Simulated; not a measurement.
Geometry (Å), basis def2-QZVPP:
```xyz
6

Al     0.03959     0.04682     1.24054
Al    -0.03959    -0.04682    -1.24054
H      1.32879    -0.34648     2.14044
H     -1.19064     0.50985     2.18852
H      1.19064    -0.50985    -2.18852
H     -1.32879     0.34648    -2.14044
```

Output of a run of the program:

```
Functional definition: PBE0
integrals: 0.15 GiB planned
1066 factors; their error is unknown
mean field: 1.67 GiB planned
mean field evaluation 1: about -13252.8230 eV, gradient 8.6e0 eV
mean field evaluation 2: about -13253.3145 eV, gradient 4.0e0 eV
mean field evaluation 4: about -13253.4264 eV, gradient 1.6e-1 eV
mean field evaluation 8: about -13253.4374 eV, gradient 1.8e-2 eV
mean field evaluation 16: about -13253.4374 eV, gradient 9.0e-6 eV
mean field -13253.43743204 eV, -487.0548421249 hartree, gradient 9.0e-6 eV, S^2 0.756261; 0 other end points of the search recorded, 0 dependent functions left out
reference -13253.43747504 eV, -487.0548437050 hartree; 16, 15 occupied and 244, 245 virtual orbitals, 1066 factors
Total energy: -13253.43747504 eV, -487.0548437050 hartree
```

Write an input that produces this run.

Several could match; the one computed here: 
Input:
```yaml
crystal:
  periodic: [false, false, false]
  atoms:
    - {symbol: Al, position_ang: [0.03958841, 0.04681666, 1.24054005]}
    - {symbol: Al, position_ang: [-0.03958841, -0.04681666, -1.24054005]}
    - {symbol: H, position_ang: [1.32878707, -0.34647556, 2.14043714]}
    - {symbol: H, position_ang: [-1.19064031, 0.50984583, 2.18852106]}
    - {symbol: H, position_ang: [1.19064031, -0.50984583, -2.18852106]}
    - {symbol: H, position_ang: [-1.32878707, 0.34647556, -2.14043714]}
basis:
  gaussian:
    orbitals: def2-QZVPP.json
hamiltonian:
  xc: {name: PBE0}
total_charge: -1
magnetization: {spin_polarized: true, initial_magnetization: 1}
```
A basis named .json is the Basis Set Exchange file of that set.
